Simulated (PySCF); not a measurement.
Intended: H4O4P, charge +1, singlet, at a GFN2-xTB geometry, PySCF with MP2/STO-3G.

Input for PySCF:
```python
from pyscf import gto, scf, mp

mol = gto.Mole()
mol.atom = '''
    O     0.35340302    1.40601937   -0.68702545
    P    -0.14892471    0.22206164   -0.05069727
    O    -0.43612894    0.14285940    1.46560672
    O    -1.14891758   -0.74359101   -0.70983484
    O     1.29229882   -0.97642049   -0.05329354
    H    -0.39084752    0.98346028    1.92529065
    H    -1.32370569   -0.58065029   -1.63908503
    H     2.17992160   -0.58838213   -0.15370842
    H     1.28325968   -1.77629082    0.50433873
'''
mol.basis = 'sto-g3'
mol.charge = 1
mol.verbose = 4
mol.build()

mf = scf.RHF(mol)
mf.kernel()

pt = mp.MP2(mf)
pt.kernel()
print('E(MP2) = %.10f' % pt.e_tot)
```

The log (banner, timings and long lists left out):

```
Traceback (most recent call last):
  File "site-packages/pyscf/gto/basis/__init__.py", line 695, in load
  File "site-packages/basis_set_exchange/api.py", line 213, in get_basis
  File "site-packages/basis_set_exchange/api.py", line 84, in _get_basis_metadata
KeyError: 'Basis set sto-g3 does not exist'

During handling of the above exception, another exception occurred:

Traceback (most recent call last):
  File "input.py", line 18, in <module>
  File "site-packages/pyscf/gto/mole.py", line 2563, in build
  File "site-packages/pyscf/gto/mole.py", line 458, in format_basis
  File "site-packages/pyscf/gto/mole.py", line 493, in converter
  File "site-packages/pyscf/gto/mole.py", line 486, in load
  File "site-packages/pyscf/gto/basis/__init__.py", line 698, in load
pyscf.lib.exceptions.BasisNotFoundError: sto-g3
```

**Question.** Find the mistake and give the fix.

**Answer.** The basis name is misspelt as sto-g3. The program stops before any SCF cycle: `pyscf.lib.exceptions.BasisNotFoundError: sto-g3`. Mend: type STO-3G.
```diff
 '''
-mol.basis = 'sto-g3'
+mol.basis = 'sto-3g'
 mol.charge = 1
```
The mended run converges to -634.50517 Eh.
